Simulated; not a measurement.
**Nudged elastic band run: C$_{9}$N**

The input (input.yaml):

```yaml
crystal:
  lattice:
    - [7.398, 0.0, 0.0]
    - [-3.699, 6.406856, 0.0]
    - [0.0, 0.0, 12.0]
  atoms:
    - { symbol: C, position: [0.00300281, 0.00581595, 0.06841443] }
    - { symbol: C, position: [0.22729906, 0.11810921, 0.06843158] }
    - { symbol: C, position: [0.00309493, 0.3391814, 0.06842699] }
    - { symbol: C, position: [0.22728259, 0.45140941, 0.06843897] }
    - { symbol: C, position: [0.00307099, 0.67250296, 0.06840684] }
    - { symbol: C, position: [0.22730173, 0.78479743, 0.06841281] }
    - { symbol: C, position: [0.33638979, 0.00584731, 0.06842284] }
    - { symbol: C, position: [0.56066374, 0.11813071, 0.06842403] }
    - { symbol: C, position: [0.33638141, 0.33912533, 0.06844656] }
    - { symbol: C, position: [0.56066871, 0.45145976, 0.06841662] }
    - { symbol: C, position: [0.33641205, 0.67249965, 0.06838973] }
    - { symbol: C, position: [0.56060912, 0.78475065, 0.06836011] }
    - { symbol: C, position: [0.66973454, 0.005845, 0.06839817] }
    - { symbol: C, position: [0.89397319, 0.1181028, 0.06841783] }
    - { symbol: C, position: [0.66978598, 0.33920809, 0.0684246] }
    - { symbol: C, position: [0.89403567, 0.45149162, 0.06841335] }
    - { symbol: C, position: [0.66972059, 0.672495, 0.06838424] }
    - { symbol: C, position: [0.89393293, 0.7847915, 0.06839468] }
    - { symbol: "N", position: [0.56968646, 0.68260071, 0.38413572] }
    - { symbol: "N", position: [0.3989938, 0.5849895, 0.3927726] }
basis:
  ecutwfc: 420.0
kpoints:
  mp_grid: { grid: [2, 2, 1] }
hamiltonian:
  xc: pbe
  pseudopotentials: { kind: paw, paw: { folder: soft_1 } }
scf:
  occupations: { method: gaussian, width: 0.02 }
  lower_state_search: "off"
neb:
  images: 5
  f_tol: 0.05
  initial_path: linear
  max_iterations: 37
  final_atoms:
    - { symbol: C, position: [0.00305392, 0.00582833, 0.06838424] }
    - { symbol: C, position: [0.22726626, 0.11812483, 0.06839468] }
    - { symbol: C, position: [0.00306787, 0.33917833, 0.06839817] }
    - { symbol: C, position: [0.22730652, 0.45143613, 0.06841783] }
    - { symbol: C, position: [0.00311931, 0.67254142, 0.0684246] }
    - { symbol: C, position: [0.227369, 0.78482495, 0.06841335] }
    - { symbol: C, position: [0.33640432, 0.00583629, 0.06840684] }
    - { symbol: C, position: [0.56063506, 0.11813076, 0.06841281] }
    - { symbol: C, position: [0.33633614, 0.33914928, 0.06841443] }
    - { symbol: C, position: [0.56063239, 0.45144254, 0.06843158] }
    - { symbol: C, position: [0.33642826, 0.67251473, 0.06842699] }
    - { symbol: C, position: [0.56061592, 0.78474274, 0.06843897] }
    - { symbol: C, position: [0.66974538, 0.00583298, 0.06838973] }
    - { symbol: C, position: [0.89394245, 0.11808398, 0.06836011] }
    - { symbol: C, position: [0.66972312, 0.33918064, 0.06842284] }
    - { symbol: C, position: [0.89399707, 0.45146404, 0.06842403] }
    - { symbol: C, position: [0.66971474, 0.67245866, 0.06844656] }
    - { symbol: C, position: [0.89400204, 0.78479309, 0.06841662] }
    - { symbol: "N", position: [0.90301979, 1.01593404, 0.38413572] }
    - { symbol: "N", position: [0.73232713, 0.91832283, 0.3927726] }
  order_check: true
```

Launched with:

```bash
$ dft run input.yaml --threads 1 --pin off --max-ram 3072MiB --backend cpu --events-out ev --progress --plain --runs-dir out
```

Output, in part (warnings, iteration lines):

```
NEB end point (image 0): max|allowed force component| = 1.798e-2 eV/Å (the criterion of neb.relax_end_points is 1.000e-2)
NEB end point (image 6): max|allowed force component| = 1.797e-2 eV/Å (the criterion of neb.relax_end_points is 1.000e-2)
NEB iter   1: max|band force component| = 1.489e-2 eV/Å  barrier→ = 0.0014 eV  barrier← = 0.0014 eV  CI = image 2  CI's point: of a kind that is not told: the force calls were inconclusive, a negative curvature could not be distinguished from the path's own, the only one lies far off the path, or fixed occupations may fill a level only in part  Δτ_max = 0.0000 Å  (440 SCF iters)
```

The forces met the threshold. The top lies less than 8 meV above the higher end, about what the thresholds resolve: the motion is nearly free. By the program's own check the climbing image is of a kind that is not told: the force calls were inconclusive, a negative curvature could not be distinguished from the path's own, the only one lies far off the path, or fixed occupations may fill a level only in part (lowest curvatures found: -0.04 and -0.01 eV/Å²). Limits of this set-up: slab without dipole correction, no dispersion correction for a molecule that may bind weakly.

Final band:

```csv
image,path coordinate (Å),energy (eV)
0,0.00,0.000
1,0.55,0.001
2,1.10,0.001
3,1.65,0.001
4,2.21,0.001
5,2.76,0.000
6,3.31,0.000
```

Run time: 7.9 min on 1 thread of Arm Neoverse V1 (shared host), peak memory 0.97 GiB.
